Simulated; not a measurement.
Species: Ca III. Configuration: [Ar] (the NIST ground configuration). All-electron calculation, scalar-relativistic Kohn-Sham, PBE, spin-polarised, spherical densities, point nucleus. Program: a radial shooting solver on a logarithmic mesh with Libxc functionals.

Normalised radial functions P(r) = r R(r), r in bohr:

| r | 2s | 3s | 3d |
|---|---|---|---|
| 0.004677 | 0.2219 | 0.0796 | 0.0000 |
| 0.005994 | 0.2760 | 0.0990 | 0.0000 |
| 0.007681 | 0.3406 | 0.1222 | 0.0000 |
| 0.009843 | 0.4161 | 0.1492 | 0.0000 |
| 0.01271 | 0.5043 | 0.1808 | 0.0001 |
| 0.01629 | 0.5967 | 0.2138 | 0.0001 |
| 0.02088 | 0.6893 | 0.2467 | 0.0003 |
| 0.02676 | 0.7708 | 0.2753 | 0.0006 |
| 0.03429 | 0.8235 | 0.2932 | 0.0012 |
| 0.04429 | 0.8215 | 0.2906 | 0.0024 |
| 0.05675 | 0.7340 | 0.2563 | 0.0046 |
| 0.07273 | 0.5316 | 0.1792 | 0.0089 |
| 0.0932 | 0.1950 | 0.0527 | 0.0166 |
| 0.1194 | -0.2681 | -0.1183 | 0.0301 |
| 0.153 | -0.8054 | -0.3094 | 0.0530 |
| 0.1977 | -1.3283 | -0.4751 | 0.0913 |
| 0.2533 | -1.6651 | -0.5339 | 0.1477 |
| 0.3246 | -1.7213 | -0.4261 | 0.2270 |
| 0.416 | -1.4765 | -0.1288 | 0.3295 |
| 0.5331 | -1.0336 | 0.3024 | 0.4486 |
| 0.6832 | -0.5729 | 0.7329 | 0.5704 |
| 0.8825 | -0.2335 | 1.0061 | 0.6759 |
| 1.131 | -0.0692 | 1.0010 | 0.7282 |
| 1.449 | -0.0135 | 0.7687 | 0.7131 |
| 1.857 | -0.0015 | 0.4551 | 0.6312 |
| 2.38 | -0.0001 | 0.2026 | 0.5001 |
| 3.05 | 0.0000 | 0.0645 | 0.3443 |
| 3.939 | 0.0000 | 0.0126 | 0.1894 |
| 5.048 | 0.0000 | 0.0015 | 0.0814 |
| 6.469 | 0.0000 | 0.0001 | 0.0253 |

2s: eigenvalue -429.83 eV, 1 radial node at r = 0.104 bohr, <r> = 0.364 bohr, 90 % of the charge inside 0.567 bohr. 3s: eigenvalue -62.236 eV, 2 radial nodes at r = 0.101, 0.450 bohr, <r> = 1.15 bohr, 90 % of the charge inside 1.72 bohr. 3d (empty): eigenvalue -15.933 eV, 0 radial nodes, <r> = 1.74 bohr, 90 % of the charge inside 2.94 bohr.

Timing: the calculation behind this took 0.15 s (wall time) on one thread (processor not recorded).
